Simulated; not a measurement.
Values are calculated unless marked as measured or tabulated.
Species: Kr4+. Configuration: [Ar] 3d10 4s2 4p2. Code: a radial shooting solver on a logarithmic mesh with Libxc functionals. Model: Dirac Kohn-Sham, PBE, spin-unpolarised, spherical densities, finite nucleus; open shells fill j = l - 1/2 first; Fermi nuclear charge, rms radius 4.1884 fm.

Spin-orbit splittings of the eigenvalues, e(l+1/2) - e(l-1/2), with zeta = 2 splitting/(2l+1) and mean radii in bohr:

shell,occ.,splitting (eV),zeta (eV),<r> j=l-1/2,<r> j=l+1/2
2p,6,53.85,35.90,0.1573,0.1613
3p,6,7.940,5.293,0.5325,0.5429
3d,10,1.314,0.5254,0.5498,0.5536
4p,2,0.9851,0.6567,1.585,1.609

Cost: the run behind this took 0.09 s of wall time on one thread (processor not recorded).
